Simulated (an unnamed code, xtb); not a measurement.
One start relaxed at several levels (xtb for GFN2-xTB, else the unnamed code in def2-SVP; the unnamed code runs restricted): Si(Me)3(Vi) (intended: SMILES C=C[Si](C)(C)C), reference geometry (rough xTB geometry).

```xyz
18

C      1.0502     2.1679    -0.9631
C     -0.0702     1.5730    -0.5822
Si    -0.1810    -0.1947     0.0983
C     -2.0145    -0.5816     0.4570
C      0.8259    -0.3409     1.7148
C      0.4927    -1.4345    -1.1888
H      1.0735     3.1792    -1.3436
H      2.0043     1.6687    -0.9068
H     -0.9923     2.1377    -0.6572
H     -2.1347    -1.5807     0.8645
H     -2.6163    -0.5238    -0.4463
H     -2.4341     0.1169     1.1744
H      0.4615     0.3475     2.4713
H      0.7649    -1.3443     2.1253
H      1.8754    -0.1173     1.5487
H     -0.0680    -1.3831    -2.1176
H      1.5333    -1.2346    -1.4250
H      0.4294    -2.4554    -0.8235
```
Charge 0, spin multiplicity 1.

Only GFN2-xTB started from the geometry above; PBE and B3LYP (VWN5) both started from the final GFN2-xTB minimum (Cs), reached after its saddle had been followed down. Saddle points are followed down their imaginary modes. Bonds are judged by distance (1.2 times the sum of covalent radii, 1.32 for bridging hydrogen, 1.5 where pieces are held stiffly; atoms across a flat four-ring of two O, N, S or halogen bridges, and doubly bridged s-block atoms, are not joined).

| level | first stationary point | lowering from it (kcal/mol) | final structure | point group | C–C bonds (Å) | C–Si bonds (Å) | C–H bonds (Å) | lowest mode (cm⁻¹) | rough cost (core-s, shared machine) |
|---|---|---|---|---|---|---|---|---|---|
| GFN2-xTB | first-order saddle, 26i cm⁻¹ | 0.3 | same bonds | Cs | 1.324 | 1.895 to 1.910 | 1.078 to 1.086 | 41 | - |
| PBE | minimum | 0.0 | same bonds | Cs | 1.349 | 1.890 to 1.898 | 1.105 to 1.110 | 71 | 600 (from a pre-relaxed start) |
| B3LYP (VWN5) | minimum | 0.0 | same bonds | Cs | 1.341 | 1.887 to 1.895 | 1.097 to 1.103 | 71 | 1000 (from a pre-relaxed start) |
